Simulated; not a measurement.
**Nudged elastic band run: BF₂H₇N₂O**

Input file:

```yaml
crystal:
  periodic: [false, false, false]
  atoms:
    - { symbol: B, position_ang: [-0.914326, 0.239021, -0.913579] }
    - { symbol: O, position_ang: [-1.416883, -0.13714, 0.391097] }
    - { symbol: F, position_ang: [-0.600263, -0.864576, -1.75687] }
    - { symbol: F, position_ang: [-1.751195, 1.164507, -1.589605] }
    - { symbol: H, position_ang: [0.979833, 0.313997, 0.100651] }
    - { symbol: "N", position_ang: [0.486255, 0.949126, -0.613034] }
    - { symbol: H, position_ang: [0.08705, -0.882334, 1.314243] }
    - { symbol: "N", position_ang: [1.11272, -0.895195, 1.283451] }
    - { symbol: H, position_ang: [-2.359293, -0.363181, 0.414319] }
    - { symbol: H, position_ang: [1.021536, 1.033804, -1.475411] }
    - { symbol: H, position_ang: [0.331603, 1.871902, -0.21061] }
    - { symbol: H, position_ang: [1.55015, -0.674914, 2.169405] }
    - { symbol: H, position_ang: [1.472611, -1.754817, 0.885844] }
basis:
  gaussian: { orbitals: "6-31G" }
hamiltonian:
  xc: cam_b3lyp
  dispersion: d4
neb:
  order_check: false
  images: 5
  f_tol: 0.05
  max_iterations: 60
  final_atoms:
    - { symbol: B, position_ang: [-0.98540438, 0.47142796, -0.70235818] }
    - { symbol: O, position_ang: [-1.16037909, -0.89453261, -0.25494745] }
    - { symbol: F, position_ang: [-1.60759446, 0.7405638, -1.94961744] }
    - { symbol: F, position_ang: [-1.3490884, 1.45213136, 0.26504544] }
    - { symbol: H, position_ang: [1.01527128, 0.228428, 0.02531834] }
    - { symbol: "N", position_ang: [0.59493866, 0.62779942, -0.88049547] }
    - { symbol: H, position_ang: [0.1624895, -1.09817001, 1.13665654] }
    - { symbol: "N", position_ang: [1.02373574, -0.65192936, 1.47034896] }
    - { symbol: H, position_ang: [-2.06311602, -1.23824246, -0.33454633] }
    - { symbol: H, position_ang: [0.91032326, 0.08584417, -1.68291017] }
    - { symbol: H, position_ang: [0.83645211, 1.60876826, -1.00720931] }
    - { symbol: H, position_ang: [0.84735007, -0.02964588, 2.25069789] }
    - { symbol: H, position_ang: [1.77481972, -1.30224265, 1.66391817] }
  initial_path:
    images:
      - { positions_ang: [[-0.914326, 0.239021, -0.913579], [-1.416883, -0.13714, 0.391097], [-0.600263, -0.864576, -1.75687], [-1.751195, 1.164507, -1.589605], [0.979833, 0.313997, 0.100651], [0.486255, 0.949126, -0.613034], [0.08705, -0.882334, 1.314243], [1.11272, -0.895195, 1.283451], [-2.359293, -0.363181, 0.414319], [1.021536, 1.033804, -1.475411], [0.331603, 1.871902, -0.21061], [1.55015, -0.674914, 2.169405], [1.472611, -1.754817, 0.885844]] }
      - { positions_ang: [[-0.94354331, 0.2764034, -0.94095669], [-1.35326598, -0.4234889, 0.29070444], [-0.8006947, -0.59912708, -1.91809177], [-1.76548499, 1.22125767, -1.24269029], [1.01952986, 0.27635827, 0.17960328], [0.56317278, 0.91311095, -0.66868532], [-0.00461437, -0.91785637, 1.15619998], [1.07479759, -0.81630693, 1.30854189], [-2.23484626, -0.48871671, 0.48173576], [1.09230536, 0.86790318, -1.51423511], [0.47029747, 1.86393632, -0.37487806], [1.34680261, -0.53120471, 2.20426099], [1.53534194, -1.64206908, 1.03839189]] }
      - { positions_ang: [[-0.97276061, 0.31378581, -0.96833438], [-1.28964897, -0.70983781, 0.19031188], [-1.0011264, -0.33367816, -2.07931355], [-1.77977497, 1.27800835, -0.89577557], [1.05922672, 0.23871953, 0.25855556], [0.64009056, 0.87709589, -0.72433665], [-0.09627873, -0.95337874, 0.99815696], [1.03687519, -0.73741887, 1.33363279], [-2.11039953, -0.61425241, 0.54915252], [1.16307472, 0.70200236, -1.55305922], [0.60899194, 1.85597063, -0.53914611], [1.14345522, -0.38749542, 2.23911699], [1.59807288, -1.52932115, 1.19093978]] }
      - { positions_ang: [[-1.00197792, 0.35116821, -0.99571207], [-1.22603195, -0.99618671, 0.08991932], [-1.20155811, -0.06822924, -2.24053532], [-1.79406496, 1.33475902, -0.54886086], [1.09892358, 0.2010808, 0.33750784], [0.71700834, 0.84108084, -0.77998797], [-0.1879431, -0.98890112, 0.84011395], [0.99895278, -0.6585308, 1.35872368], [-1.98595279, -0.73978812, 0.61656929], [1.23384408, 0.53610154, -1.59188334], [0.74768641, 1.84800495, -0.70341417], [0.94010783, -0.24378613, 2.27397298], [1.66080381, -1.41657323, 1.34348768]] }
      - { positions_ang: [[-0.99645341, 0.39125479, -0.89792744], [-1.20414766, -0.96230201, -0.02503627], [-1.33690356, 0.20136844, -2.1435627], [-1.64573944, 1.37388313, -0.27755876], [1.07103948, 0.21019653, 0.23344468], [0.67631845, 0.76998703, -0.81349047], [-0.07113223, -1.02532408, 0.93896148], [1.00721377, -0.65633032, 1.39593211], [-2.01167387, -0.90593956, 0.29953075], [1.12600381, 0.38601575, -1.62222561], [0.77727498, 1.76825939, -0.80467922], [0.90918858, -0.17240605, 2.26621462], [1.69880912, -1.37846304, 1.45029784]] }
      - { positions_ang: [[-0.9909289, 0.43134137, -0.80014281], [-1.18226337, -0.92841731, -0.13999186], [-1.47224901, 0.47096612, -2.04659007], [-1.49741392, 1.41300724, -0.00625666], [1.04315538, 0.21931227, 0.12938151], [0.63562855, 0.69889323, -0.84699297], [0.04567863, -1.06174704, 1.03780901], [1.01547475, -0.65412984, 1.43314053], [-2.03739494, -1.07209101, -0.01750779], [1.01816354, 0.23592996, -1.65256789], [0.80686355, 1.68851382, -0.90594426], [0.87826933, -0.10102597, 2.25845625], [1.73681442, -1.34035284, 1.557108]] }
      - { positions_ang: [[-0.98540438, 0.47142796, -0.70235818], [-1.16037909, -0.89453261, -0.25494745], [-1.60759446, 0.7405638, -1.94961744], [-1.3490884, 1.45213136, 0.26504544], [1.01527128, 0.228428, 0.02531834], [0.59493866, 0.62779942, -0.88049547], [0.1624895, -1.09817001, 1.13665654], [1.02373574, -0.65192936, 1.47034896], [-2.06311602, -1.23824246, -0.33454633], [0.91032326, 0.08584417, -1.68291017], [0.83645211, 1.60876826, -1.00720931], [0.84735007, -0.02964588, 2.25069789], [1.77481972, -1.30224265, 1.66391817]] }
```

Launched with:

```bash
$ dft run input.yaml --threads 2 --pin off --max-ram 3072MiB --backend cpu --events-out ev --progress --plain --runs-dir out
```

Output, in part (warnings, iteration lines, the closing report on the highest movable image, with atoms numbered from 0):

```
NEB end point (image 0): max|allowed force component| = 2.516e-2 eV/Å (the criterion of neb.relax_end_points is 1.000e-2)
NEB end point (image 6): max|allowed force component| = 1.742e-2 eV/Å (the criterion of neb.relax_end_points is 1.000e-2)
NEB iter   1: max|band force component| = 7.128e0 eV/Å  barrier→ = 1.8823 eV  barrier← = 1.8828 eV  Δτ_max = 0.1624 Å  (170 SCF iters)
NEB iter   2: max|band force component| = 3.105e0 eV/Å  barrier→ = 1.0241 eV  barrier← = 1.0245 eV  Δτ_max = 0.1897 Å  (138 SCF iters)
NEB iter   3: max|band force component| = 3.145e0 eV/Å  barrier→ = 0.7420 eV  barrier← = 0.7425 eV  Δτ_max = 0.0984 Å  (142 SCF iters)
NEB iter   4: max|band force component| = 1.063e0 eV/Å  barrier→ = 0.4725 eV  barrier← = 0.4730 eV  Δτ_max = 0.1389 Å  (136 SCF iters)
NEB iter   5: max|band force component| = 1.218e0 eV/Å  barrier→ = 0.3804 eV  barrier← = 0.3809 eV  Δτ_max = 0.0700 Å  (138 SCF iters)
NEB iter   6: max|band force component| = 5.243e-1 eV/Å  barrier→ = 0.2963 eV  barrier← = 0.2967 eV  Δτ_max = 0.1379 Å  (133 SCF iters)
NEB iter   7: max|band force component| = 7.363e-1 eV/Å  barrier→ = 0.1466 eV  barrier← = 0.1470 eV  Δτ_max = 0.0719 Å  (132 SCF iters)
NEB iter   8: max|band force component| = 4.066e-1 eV/Å  barrier→ = 0.0647 eV  barrier← = 0.0652 eV  CI = image 3  Δτ_max = 0.0596 Å  (128 SCF iters)
NEB iter   9: max|band force component| = 1.554e-1 eV/Å  barrier→ = 0.0434 eV  barrier← = 0.0439 eV  CI = image 3  Δτ_max = 0.0324 Å  (117 SCF iters)
NEB iter  10: max|band force component| = 1.707e-1 eV/Å  barrier→ = 0.0390 eV  barrier← = 0.0395 eV  CI = image 3  Δτ_max = 0.0163 Å  (119 SCF iters)
NEB iter  11: max|band force component| = 9.218e-2 eV/Å  barrier→ = 0.0379 eV  barrier← = 0.0383 eV  CI = image 3  Δτ_max = 0.0155 Å  (111 SCF iters)
NEB iter  12: max|band force component| = 6.135e-2 eV/Å  barrier→ = 0.0372 eV  barrier← = 0.0377 eV  CI = image 3  Δτ_max = 0.0170 Å  (105 SCF iters)
NEB iter  13: max|band force component| = 3.336e-2 eV/Å  barrier→ = 0.0371 eV  barrier← = 0.0376 eV  CI = image 3  Δτ_max = 0.0000 Å  (236 SCF iters)
Total energy: -11250.57460477 eV, -413.4509908119 hartree
Atom 0 at    -0.999024     0.364808    -0.908560 Å, force    -0.000299    -0.014055     0.014766 eV/Å
Atom 1 at    -1.284130    -0.592861     0.140200 Å, force     0.008342     0.012974    -0.013063 eV/Å
Atom 2 at    -1.123203    -0.178787    -2.218292 Å, force     0.001304     0.001083    -0.007170 eV/Å
Atom 3 at    -1.754040     1.566459    -0.797804 Å, force    -0.002518     0.007234    -0.000478 eV/Å
Atom 4 at     0.956806     0.253015     0.120291 Å, force     0.001787     0.020271    -0.024502 eV/Å
Atom 5 at     0.545423     0.776840    -0.727153 Å, force     0.013401    -0.023820     0.033137 eV/Å
Atom 6 at     0.122169    -0.968100     1.264187 Å, force    -0.016159    -0.016051     0.011997 eV/Å
Atom 7 at     1.109559    -0.756618     1.458241 Å, force     0.001063     0.010890    -0.011610 eV/Å
Atom 8 at    -2.193096    -0.929742     0.139166 Å, force     0.001801    -0.002050     0.003613 eV/Å
Atom 9 at     1.048108     0.531205    -1.579354 Å, force    -0.005554     0.002687     0.001479 eV/Å
Atom 10 at     0.595864     1.784954    -0.584660 Å, force    -0.002300    -0.000076    -0.006165 eV/Å
Atom 11 at     1.254029    -0.295339     2.348051 Å, force    -0.001494     0.003500     0.001665 eV/Å
Atom 12 at     1.721333    -1.555632     1.345590 Å, force     0.000625    -0.002585    -0.003671 eV/Å
Dipole moment:     0.944293    -0.188694     0.656349 e Å
```

The run converged. A vibrational analysis at the climbing image gives one clearly imaginary mode, 45i cm⁻¹: a first-order saddle point. Limits of this set-up: no polarisation functions.

Final band:

```json
{"image": "0", "path coordinate (Å)": "0.00", "energy (eV)": "0.000"}
{"image": "1", "path coordinate (Å)": "0.65", "energy (eV)": "0.009"}
{"image": "2", "path coordinate (Å)": "1.30", "energy (eV)": "0.028"}
{"image": "3", "path coordinate (Å)": "1.95", "energy (eV)": "0.037"}
{"image": "4", "path coordinate (Å)": "2.64", "energy (eV)": "0.025"}
{"image": "5", "path coordinate (Å)": "3.32", "energy (eV)": "0.006"}
{"image": "6", "path coordinate (Å)": "4.01", "energy (eV)": "0.000"}
```

Time of the run: 110 s on 2 threads of Intel(R) Xeon(R) Platinum 8488C (Sapphire Rapids), with other jobs on the host, peak memory 0.21 GiB.
